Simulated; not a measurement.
One change: `FC1(F)C[SiH2]1` becomes `FC1([SeH])C[SiH2]1`.

PBE0-D4/def2-TZVP geometries, multiplicity 1. Each molecule was computed in one conformer, which needn't be the lowest.

Scalar relativity is left out up to krypton.

```csv
property,`FC1(F)C[SiH2]1`
HOMO–LUMO gap (PBE0/def2-TZVPP) / eV,7.01
LUMO energy (B3LYP/def2-TZVPP) / eV,-0.61
LUMO energy (PBE0/def2-TZVPP) / eV,-0.36
HOMO–LUMO gap (ωB97M-V/def2-TZVPP) / eV,10.91
size of the dipole moment (PBE/def2-TZVPP) / D,2.19
HOMO energy (PBE0/def2-TZVPP) / eV,-7.38
```

(1) Give the same properties after the change, and the shifts. (An estimate is asked.)

Results:

(1) Computed: 
```csv
property,`FC1([SeH])C[SiH2]1`,shift
HOMO–LUMO gap (PBE0/def2-TZVPP) / eV,6.24,-0.77
LUMO energy (B3LYP/def2-TZVPP) / eV,-0.78,-0.17
LUMO energy (PBE0/def2-TZVPP) / eV,-0.56,-0.20
HOMO–LUMO gap (ωB97M-V/def2-TZVPP) / eV,10.14,-0.77
size of the dipole moment (PBE/def2-TZVPP) / D,1.70,-0.49
HOMO energy (PBE0/def2-TZVPP) / eV,-6.80,0.58
```

With PBE0 the HOMO rises by 0.58 eV and the LUMO falls by 0.20 eV, so the gap narrows by about 0.78 eV. PBE moves the HOMO by 0.40 eV and ωB97M-V by 0.64 eV. The zero-point energy changes by 15.7 kJ/mol with +3 modes. Dipoles are sizes alone; their direction can turn.

B3LYP here is the variant with VWN-RPA as its local correlation; programs differ in this.

Spin–orbit coupling is left out; it splits and shifts lone-pair levels of the heavy atoms by tenths of an eV.

Positive LUMOs are unbound, so they and the gaps depend on the basis.

Wall times of runs on species here (9 to 10 atoms): PBE0-D4/def2-TZVPP single point (2 runs), 4.2 s each; B97M-V/def2-TZVPP single point (2 runs), 12 to 14 s each; wB97M-V/def2-TZVPP single point (2 runs), 15 to 16 s each; PBE0-D4/def2-TZVP relaxation (2 runs), 37 to 39 s each; PBE0-D4/def2-TZVP vibrational analysis (2 runs), 3.2 to 3.4 min each. They ran on 2 to 4 threads of Arm Neoverse V1 or Arm Neoverse V2 (where recorded). Some hosts were shared, so the times are rough. The program was a development build.
